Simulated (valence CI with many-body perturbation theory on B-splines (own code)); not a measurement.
# Pa LIX: electric-dipole lines

Level of theory: relativistic CI+MBPT: five valence electrons over a frozen Dirac-Fock core [Ar] 3d10, radial functions for each j: 11 s, 11 p, 10 d, 8 f, 5 g, 2 h, with the one-electron correlation potential Σ1, the two-electron term Σ2, the three-electron term Σ3, Breit, model QED; selected CI, second order for the rest, scaled by the run's own slope (own B-spline code, finite nucleus).

The last digits are not significant, and no measured levels were compared; by estimate large intervals hold to a few tenths of a per cent, small ones and those within an open d or f shell to about a per cent. Among the levels kept, up to 2000 cm⁻¹ of a level comes from second order outside the variational space, and about a tenth of that is noise between levels of different J, which matters for small intervals.

Lines 51 to 100 of 584 in falling wavelength, among levels below 8524.3 × 10³ cm⁻¹, chosen from the strongest by gf and those to the six lowest levels. Wavelengths and rates use the calculated energies. Electric multipoles are in the length gauge with retardation, E1 and E2 with the static RPA response of the core. Weak lines are less certain than strong ones. Lines between different terms over intervals too small for the method are left out, as are lines whose strength nearly cancels. Where a level lies close to another of its J and parity, the split of strength between their lines is uncertain. The highest levels of a list are the least certain.

Levels are named by their leading jj configuration (3d3/2^4 stands for four electrons in 3d with j = 3/2), which in mixed levels can hold well under half, so a name can repeat and another be missing. Letters in brackets count levels of one name in rising energy.

| λ vac (Å) | Upper | Lower | A (s⁻¹) | S (a.u.) |
| --- | --- | --- | --- | --- |
| 82.54 | (4s 4p1/2^2 4p3/2^2) J=1/2 | (4s^2 4p1/2 4p3/2^2) J=1/2 | 5.98e+10 | 3.32e-02 |
| 82.29 | (4s 4p1/2 4p3/2^2 4d3/2) J=7/2 [c] | (4s^2 4p3/2^2 4d3/2) J=7/2 | 3.41e+10 | 7.50e-02 |
| 81.98 | (4s 4p1/2^2 4d5/2^2) J=3/2 | (4s^2 4p1/2 4d5/2^2) J=5/2 | 5.52e+10 | 6.01e-02 |
| 81.95 | (4s 4p1/2^2 4p3/2 4d5/2) J=3/2 [b] | (4s^2 4p1/2 4p3/2 4d5/2) J=3/2 [b] | 3.58e+10 | 3.89e-02 |
| 81.50 | (4s 4p1/2 4p3/2^2 4d5/2) J=5/2 [d] | (4s^2 4p3/2^2 4d5/2) J=5/2 [a] | 2.53e+10 | 4.06e-02 |
| 81.49 | (4s 4p1/2^2 4p3/2 4d5/2) J=3/2 [a] | (4s^2 4p1/2 4p3/2 4d5/2) J=5/2 [a] | 4.40e+10 | 4.70e-02 |
| 81.37 | (4s 4p1/2^2 4p3/2 4f7/2) J=7/2 [a] | (4s^2 4p1/2 4p3/2 4f5/2) J=9/2 | 1.69e+10 | 3.60e-02 |
| 80.95 | (4s 4p1/2^2 4d3/2 4d5/2) J=7/2 [b] | (4s^2 4p1/2 4d3/2 4d5/2) J=9/2 | 4.78e+10 | 1.00e-01 |
| 80.56 | (4s 4p1/2^2 4p3/2 4f7/2) J=5/2 [b] | (4s^2 4p1/2 4p3/2 4f7/2) J=3/2 | 3.94e+10 | 6.09e-02 |
| 80.55 | (4s 4p1/2^2 4d5/2^2) J=7/2 | (4s^2 4p1/2 4d5/2^2) J=9/2 | 5.66e+10 | 1.17e-01 |
| 80.41 | (4s 4p1/2^2 4d5/2^2) J=7/2 | (4s^2 4p1/2 4d5/2^2) J=7/2 | 1.96e+10 | 4.03e-02 |
| 80.31 | (4s 4p1/2^2 4p3/2 4d5/2) J=7/2 [a] | (4s^2 4p1/2 4p3/2 4d5/2) J=9/2 | 1.88e+10 | 3.85e-02 |
| 80.09 | (4s 4p1/2^2 4p3/2 4f7/2) J=5/2 [b] | (4s^2 4p1/2 4p3/2 4f7/2) J=5/2 [b] | 3.54e+10 | 5.38e-02 |
| 79.45 | (4s 4p1/2 4p3/2^2 4d5/2) J=3/2 [c] | (4s^2 4p3/2^2 4d5/2) J=5/2 [a] | 3.64e+10 | 3.61e-02 |
| 79.24 | (4s 4p1/2 4p3/2^2 4d5/2) J=5/2 [f] | (4s^2 4p3/2^2 4d5/2) J=5/2 [b] | 3.10e+10 | 4.57e-02 |
| 79.05 | (4s 4p1/2^2 4p3/2 4f7/2) J=7/2 [b] | (4s^2 4p1/2 4p3/2 4f7/2) J=9/2 [b] | 4.17e+10 | 8.14e-02 |
| 78.79 | (4s 4p1/2^2 4p3/2 4f7/2) J=7/2 [b] | (4s^2 4p1/2 4p3/2 4f7/2) J=7/2 [c] | 2.06e+10 | 3.98e-02 |
| 78.47 | (4s 4p1/2^2 4p3/2 4d5/2) J=5/2 [b] | (4s^2 4p1/2 4p3/2 4d5/2) J=7/2 [b] | 6.14e+10 | 8.78e-02 |
| 78.42 | (4s 4p1/2 4p3/2^2 4d5/2) J=7/2 [b] | (4s^2 4p3/2^2 4d5/2) J=7/2 | 2.61e+10 | 4.97e-02 |
| 78.28 | (4s 4p1/2 4p3/2^2 4d5/2) J=3/2 [e] | (4s^2 4p3/2^2 4d5/2) J=5/2 [b] | 4.68e+10 | 4.43e-02 |
| 78.13 | (4s 4p1/2^2 4p3/2 4f7/2) J=9/2 [b] | (4s^2 4p1/2 4p3/2 4f7/2) J=11/2 | 6.04e+10 | 1.42e-01 |
| 77.85 | (4s 4p1/2 4p3/2^2 4d5/2) J=5/2 [b] | (4s^2 4p3/2^2 4d5/2) J=7/2 | 2.67e+10 | 3.73e-02 |
| 77.67 | (4s 4p1/2^2 4p3/2 4d5/2) J=5/2 [b] | (4s^2 4p1/2 4p3/2 4d5/2) J=5/2 [b] | 2.16e+10 | 3.00e-02 |
| 77.66 | (4s 4p1/2^2 4d3/2 4d5/2) J=5/2 [b] | (4s^2 4p1/2 4d3/2 4d5/2) J=7/2 [a] | 3.14e+10 | 4.35e-02 |
| 77.33 | (4s 4p1/2^2 4p3/2 4f5/2) J=7/2 [b] | (4s^2 4p1/2 4p3/2 4f5/2) J=9/2 | 4.22e+10 | 7.70e-02 |
| 77.25 | (4s 4p1/2^2 4p3/2 4f7/2) J=7/2 [b] | (4s^2 4p1/2 4p3/2 4f7/2) J=5/2 [a] | 1.77e+10 | 3.22e-02 |
| 76.78 | (4s 4p1/2^2 4p3/2^2) J=3/2 | (4s^2 4p1/2 4p3/2^2) J=5/2 | 7.11e+10 | 6.35e-02 |
| 76.67 | (4p1/2^2 4p3/2^3) J=3/2 | (4s 4p1/2 4p3/2^3) J=5/2 | 7.90e+10 | 7.03e-02 |
| 76.65 | (4s 4p1/2^2 4p3/2 4f5/2) J=5/2 [b] | (4s^2 4p1/2 4p3/2 4f5/2) J=7/2 | 3.07e+10 | 4.09e-02 |
| 76.28 | (4s 4p1/2 4p3/2^3) J=3/2 [b] | (4s^2 4p3/2^3) J=3/2 | 4.00e+10 | 3.50e-02 |
| 75.80 | (4s 4p1/2^2 4p3/2 4d5/2) J=7/2 [b] | (4s^2 4p1/2 4p3/2 4d5/2) J=9/2 | 4.81e+10 | 8.27e-02 |
| 75.62 | (4s 4p1/2 4p3/2^2 4d5/2) J=7/2 [c] | (4s^2 4p3/2^2 4d5/2) J=9/2 | 4.77e+10 | 8.14e-02 |
| 75.62 | (4s 4p1/2^2 4p3/2 4d3/2) J=3/2 [b] | (4s^2 4p1/2 4p3/2 4d3/2) J=5/2 [a] | 3.74e+10 | 3.19e-02 |
| 75.47 | (4s 4p1/2^2 4p3/2 4f7/2) J=9/2 [b] | (4s^2 4p1/2 4p3/2 4f7/2) J=9/2 [a] | 2.08e+10 | 4.42e-02 |
| 75.41 | (4s 4p1/2^2 4p3/2 4d3/2) J=5/2 [b] | (4s^2 4p1/2 4p3/2 4d3/2) J=7/2 | 6.83e+10 | 8.67e-02 |
| 74.69 | (4s 4p1/2 4p3/2^2 4d5/2) J=9/2 [c] | (4s^2 4p3/2^2 4d5/2) J=9/2 | 4.13e+10 | 8.48e-02 |
| 74.39 | (4s 4p1/2^2 4p3/2^2) J=1/2 | (4s^2 4p1/2 4p3/2^2) J=3/2 | 2.90e+08 | 1.18e-04 |
| 73.63 | (4s 4p1/2 4p3/2^2 4d3/2) J=5/2 [e] | (4s^2 4p3/2^2 4d3/2) J=7/2 | 5.65e+10 | 6.68e-02 |
| 73.52 | (4s 4p1/2^2 4p3/2^2) J=3/2 | (4s^2 4p1/2 4p3/2^2) J=3/2 | 2.35e+10 | 1.84e-02 |
| 72.17 | (4s 4p1/2^2 4p3/2 4d5/2) J=7/2 [b] | (4s^2 4p1/2 4p3/2 4d5/2) J=7/2 [a] | 2.20e+10 | 3.26e-02 |
| 71.92 | (4s 4p1/2 4p3/2^2 4d3/2) J=3/2 [f] | (4s^2 4p3/2^2 4d3/2) J=5/2 | 4.13e+10 | 3.03e-02 |
| 62.14 | (4s^2 4p1/2 4p3/2 4d3/2) J=3/2 [a] | (4s^2 4p1/2 4p3/2^2) J=1/2 | 9.01e+09 | 4.27e-03 |
| 62.12 | (4s^2 4p1/2 4p3/2 4d3/2) J=1/2 [a] | (4s^2 4p1/2 4p3/2^2) J=1/2 | 8.31e+09 | 1.97e-03 |
| 59.69 | (4s^2 4p1/2 4p3/2 4d3/2) J=5/2 [a] | (4s^2 4p1/2 4p3/2^2) J=5/2 | 2.20e+10 | 1.39e-02 |
| 59.37 | (4s^2 4p1/2 4p3/2 4d3/2) J=3/2 [a] | (4s^2 4p1/2 4p3/2^2) J=5/2 | 2.45e+10 | 1.01e-02 |
| 57.84 | (4s^2 4p1/2 4d3/2 4f7/2) J=11/2 | (4s^2 4p1/2 4p3/2 4f7/2) J=11/2 | 3.24e+10 | 3.71e-02 |
| 57.60 | (4s^2 4p1/2 4p3/2 4d3/2) J=7/2 | (4s^2 4p1/2 4p3/2^2) J=5/2 | 4.89e+09 | 3.69e-03 |
| 57.41 | (4s^2 4p1/2 4p3/2 4d3/2) J=3/2 [a] | (4s^2 4p1/2 4p3/2^2) J=3/2 | 1.41e+10 | 5.28e-03 |
| 57.39 | (4s^2 4p1/2 4p3/2 4d3/2) J=1/2 [a] | (4s^2 4p1/2 4p3/2^2) J=3/2 | 1.70e+10 | 3.16e-03 |
| 57.32 | (4s^2 4p1/2^2 4d3/2) J=3/2 | (4s^2 4p1/2^2 4p3/2) J=3/2 | 4.15e+10 | 1.54e-02 |

Run time: the calculation behind this needed 9.3 min of wall time on one thread of Arm Neoverse N1. The host was shared with other jobs, which can slow a run.
